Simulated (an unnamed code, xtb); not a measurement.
# Two isomers of CH9PSSi2

We compare I, `CS[SiH2]P[SiH3]`, a singlet, with II, `CS[Si@H]([SiH3])P`, a singlet. Both are isolated molecules in the gas phase, relaxed with PBE0-D3(BJ)/def2-SVP; each stands in its lowest conformer found.

Q: Estimate which is lower in electronic energy at CCSD(T)/def2-SVP + ΔMP2/def2-TZVPP, and by roughly how much.

A: The CCSD(T)/def2-SVP + ΔMP2/def2-TZVPP calculation puts structure I lower, by 0.229 eV.

Level by level:

```json
{"level": "PBE0-D3(BJ)/def2-SVP", "geometry": "PBE0-D3(BJ)/def2-SVP", "E(II) − E(I) (eV)": "+0.201", "departure from the last row (eV)": "−0.029", "job, with rough time for the two": "optimisation, 73 s"}
{"level": "HF/def2-SVP", "geometry": "PBE0-D3(BJ)/def2-SVP", "E(II) − E(I) (eV)": "+0.213", "departure from the last row (eV)": "−0.016", "job, with rough time for the two": "part of the CCSD(T) run"}
{"level": "MP2/def2-SVP", "geometry": "PBE0-D3(BJ)/def2-SVP", "E(II) − E(I) (eV)": "+0.255", "departure from the last row (eV)": "+0.026", "job, with rough time for the two": "part of the CCSD(T) run"}
{"level": "CCSD(T)/def2-SVP", "geometry": "PBE0-D3(BJ)/def2-SVP", "E(II) − E(I) (eV)": "+0.202", "departure from the last row (eV)": "−0.028", "job, with rough time for the two": "single point"}
{"level": "CCSD(T)/def2-SVP + ΔMP2/def2-TZVPP", "geometry": "PBE0-D3(BJ)/def2-SVP", "E(II) − E(I) (eV)": "+0.229", "departure from the last row (eV)": "", "job, with rough time for the two": "single point, 47 s"}
```

As drawn, II has 1 Si–Si, 1 P–H in place of 1 P–Si, 1 Si–H.

None of the levels shown reverses the order. The largest departure from CCSD(T)/def2-SVP + ΔMP2/def2-TZVPP is that of PBE0-D3(BJ)/def2-SVP, 0.029 eV. Levels run at GFN2-xTB geometries aren't shown. The last row adds to CCSD(T) the change of the MP2 difference between the two basis sets, here +0.028 eV.

With thermal terms from frequencies at re-optimised GFN2-xTB minima (ideal gas, soft modes damped towards free rotors, one conformer each, 298.15 K, 1 atm): on the last row, ΔE + ΔZPE = +0.217, ΔH = +0.232, ΔG = +0.194 eV.

The correlated steps freeze 21 core orbitals. Mirror images aren't counted in ΔG. Codes used: unnamed code, xtb 6.7.1; the last row on 4 threads of Arm Neoverse V1 on a shared host.

Wall times with 14 atoms in the input: unnamed code (10 runs), 0.18 to 44 s each. They ran on 4 threads of Arm Neoverse V1. Each time covers all that its run computed. The machines were shared with other jobs. The unnamed code was a development build.
